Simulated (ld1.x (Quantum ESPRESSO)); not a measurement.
Building the PAW potential for Nd (Z = 60) (PBEsol, non-relativistic).

| Property | Result |
| --- | --- |
| Element | neodymium |
| Generator | ld1.x (Quantum ESPRESSO) 7.5 |
| Type | PAW |
| Functional | PBEsol |
| Relativity | non-relativistic |
| Frozen core | [Kr] 4d10 |
| Valence charge | 14 |
| Reference configuration | 4f4 5s2 5p6 5d0 6s0 6p0 (charge +2) |
| Partial waves | 5s (bound): rcut 2.60, rcutus 3.00 bohr; 6s (bound, empty): rcut 2.60, rcutus 3.00 bohr; 5p (bound): rcut 2.20, rcutus 2.35 bohr; 6p (bound, empty): rcut 2.20, rcutus 2.35 bohr; 5d (bound, empty): rcut 3.05, rcutus 3.50 bohr; 5d channel at -0.6 Ry: rcut 3.05, rcutus 3.50 bohr; 4f (bound): rcut 1.35, rcutus 1.80 bohr; 4f channel at -0.2 Ry: rcut 1.35, rcutus 1.80 bohr |
| Local potential | all-electron potential smoothed inside 2.25 bohr (lloc = -1) |
| Core correction | Bessel-smoothed model core inside 1.05 bohr |
| Augmentation charge | PSQ, inside the norm-conserving radii |

All-electron outer shells of the reference configuration (PBEsol, non-relativistic, ld1.x):

| shell | level (eV) | outermost node (bohr) | outermost maximum (bohr) |
| --- | --- | --- | --- |
| 4p | -229.65 | 0.32 | 0.60 |
| 4d | -131.70 | 0.29 | 0.62 |
| 5s | -48.86 | 0.76 | 1.39 |
| 5p | -34.17 | 0.79 | 1.54 |
| 4f | -17.29 | – | 0.65 |
| 5d | -13.89 | 0.88 | 2.05 |
| 6s | -12.49 | 1.84 | 3.51 |
| 6p | -9.29 | 2.09 | 4.08 |

Calculated quality:

```json
{
 "Ghost test": "ghost state, extra bound levels that the all-electron valence spectrum of the same l lacks: d at -9.9 eV (p not tested); a true bound ghost makes a file unfit for plane-wave use (spherical-Bessel basis up to 400 Ry, 20 bohr box)",
 "Configuration tests": "test run stopped at test 3 of 7 (negative rho)",
 "Lowest eigenvalue of the overlap operator": "-0.01 (p channel); it is negative, so in a basis up to 400 Ry S is not positive definite and the file is unfit for use",
 "Density cutoff estimated by the generator": "311 Ry"
}
```

Note: ghost state, extra bound levels that the all-electron valence spectrum of the same l lacks: d at -9.9 eV (p not tested). A true bound ghost makes a file unfit for plane-wave use. Its overlap operator is not positive definite in a basis up to 400 Ry (lowest eigenvalue p -0.01), so the file is unfit for use: the generalised eigenproblem breaks down once the basis is large enough, and its test numbers describe a broken file.

Generation and tests took about 1.5 s on one core of a shared server CPU.
